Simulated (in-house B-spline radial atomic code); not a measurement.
## Po IX (Po8+): 2s2 2p6 3s2 3p6 3d10 4s2 4p6 4d10 4f14 5s2 5p6 5d10 (with a hole in an inner shell)

All numbers are computed (Dirac-Hartree-Fock, average of configuration; Fermi nucleus of rms radius 5.5628 fm) with a B-spline radial code for spherical atoms, not measured.

Effective charges: Z_r = [3n² - l(l+1)]/(2<r>) from the radius, Z_e = n√(-2ε) from the energy, and Slater's rules. Values are occupation-weighted means over j. An effective charge above Z reflects the relativistic contraction of the inner shells.

```json
{"shell": "2s", "electrons": "2", "ε (eV)": "-17928", "<r> (bohr)": "0.06349", "Z_r": "94.50", "Z_e": "72.60", "Slater": "81.55"}
{"shell": "2p", "electrons": "6", "ε (eV)": "-15682", "<r> (bohr)": "0.05762", "Z_r": "86.78", "Z_e": "67.90", "Slater": "81.55"}
{"shell": "3s", "electrons": "2", "ε (eV)": "-4560.5", "<r> (bohr)": "0.1642", "Z_r": "82.22", "Z_e": "54.92", "Slater": "74.75"}
{"shell": "3p", "electrons": "6", "ε (eV)": "-3884.4", "<r> (bohr)": "0.165", "Z_r": "75.76", "Z_e": "50.69", "Slater": "74.75"}
{"shell": "3d", "electrons": "10", "ε (eV)": "-3094.2", "<r> (bohr)": "0.1506", "Z_r": "69.73", "Z_e": "45.24", "Slater": "64.85"}
{"shell": "4s", "electrons": "2", "ε (eV)": "-1206.2", "<r> (bohr)": "0.3598", "Z_r": "66.70", "Z_e": "37.66", "Slater": "58.25"}
{"shell": "4p", "electrons": "6", "ε (eV)": "-973.29", "<r> (bohr)": "0.3796", "Z_r": "60.59", "Z_e": "33.83", "Slater": "58.25"}
{"shell": "4d", "electrons": "10", "ε (eV)": "-673.46", "<r> (bohr)": "0.3971", "Z_r": "52.89", "Z_e": "28.14", "Slater": "46.85"}
{"shell": "4f", "electrons": "14", "ε (eV)": "-350.87", "<r> (bohr)": "0.4054", "Z_r": "44.40", "Z_e": "20.31", "Slater": "35.45"}
{"shell": "5s", "electrons": "2", "ε (eV)": "-325.52", "<r> (bohr)": "0.7832", "Z_r": "47.88", "Z_e": "24.46", "Slater": "28.35"}
{"shell": "5p", "electrons": "6", "ε (eV)": "-252.86", "<r> (bohr)": "0.8661", "Z_r": "42.14", "Z_e": "21.55", "Slater": "28.35"}
{"shell": "5d", "electrons": "10", "ε (eV)": "-157.29", "<r> (bohr)": "1.035", "Z_r": "33.35", "Z_e": "17.00", "Slater": "14.85"}
```

The least bound orbital is 5d5/2 at -155.3 eV, and it is also the most diffuse (<r> = 1.046 bohr).

Spin-orbit splittings of the orbital energies (j = l + 1/2 above j = l - 1/2 when positive): 2p 2673 eV, 3p 611.5 eV, 3d 131.1 eV, 4p 155.8 eV, 4d 30.26 eV, 4f 7.263 eV, 5p 32.86 eV, 5d 4.889 eV.

The density falls to 0.001 bohr⁻³ at 2.458 bohr; Σ<r²> = 24.893 bohr² gives, by the non-relativistic formula and without the paramagnetism of open shells, a Langevin diamagnetic susceptibility of -19.71×10⁻⁶ cm³/mol.

The run behind this took 1.4 s (wall time) on one thread (processor not recorded).
